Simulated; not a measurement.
Question: All-electron atom: Ds in [Rn] 5f14 6d9 7s1 (a chosen configuration; the ground configuration is not known). All-electron calculation, non-relativistic Kohn-Sham, LDA (Slater exchange, VWN5 correlation), spin-polarised, spherical densities, point nucleus; open shells are filled with parallel spins first (spin-orbit coupling, left out, can overturn this in heavy ions); relativity is left out, which matters for an element this heavy. Program: a radial shooting solver on a logarithmic mesh with Libxc functionals. Some entries of the table are withheld. Estimate them.

orbital,occ.,eigenvalue (eV),<r> (bohr),r(max) (bohr)
1s up,1,-145516.2,0.01374,0.009126
1s down,1,-145516.2,0.01374,0.009126
2s up,1,-26174.96,0.05711,0.04914
2s down,1,-26174.92,0.05711,0.04914
2p up,3,-25478.94,0.04805,0.03793
2p down,3,-25478.91,0.04805,0.03793
3s up,1,-7002.507,0.1403,0.1314
3s down,1,-7002.486,0.1403,0.1314
3p up,3,-6647.050,0.1324,0.1226
3p down,3,-6647.030,0.1324,0.1226
3d up,5,-5980.329,0.1139,0.09481
3d down,5,-5980.302,0.1139,0.09481
4s up,1,-1947.327,0.2904,0.2801
4s down,1,-1947.296,0.2904,0.2801
4p up,3,-1772.792,0.2873,0.2755
4p down,3,-1772.760,0.2873,0.2755
4d up,5,-1444.038,0.2785,0.2613
4d down,5,-1444.003,0.2785,0.2613
4f up,7,-980.6398,0.2571,0.2143
4f down,7,-980.6068,0.2571,0.2143
5s up,1,-461.3974,0.5701,0.5498
5s down,1,-461.3335,0.5701,0.5498
5p up,3,-385.7600,0.5843,0.5586
5p down,3,-385.6939,0.5843,0.5586
5d up,5,-248.4641,0.6191,0.5778
5d down,5,-248.3889,0.6190,0.5778
5f up,7,-74.3625,0.7187,0.6210
5f down,7,-74.2449,0.7182,0.6209
6s up,1,-68.4533,1.217,1.121
6s down,1,-68.0386,1.215,1.120
6p up,3,-44.3325,1.332,(1)
6p down,3,-43.8650,1.330,(2)
6d up,5,-8.2327,1.857,1.466
6d down,4,-7.6122,1.847,1.462
7s up,1,-4.2721,(3),3.005
7s down,0,-3.5607,(4),3.015
7p up,0,(5),5.082,3.980
7p down,0,(6),5.675,4.224

Answer: 
(1) 6p up r(max) (bohr): 1.197
(2) 6p down r(max) (bohr): 1.196
(3) 7s up <r> (bohr): 3.632
(4) 7s down <r> (bohr): 3.724
(5) 7p up eigenvalue (eV): -1.2179
(6) 7p down eigenvalue (eV): -0.7298

The run behind this took 0.33 s of wall time on one thread (processor not recorded).
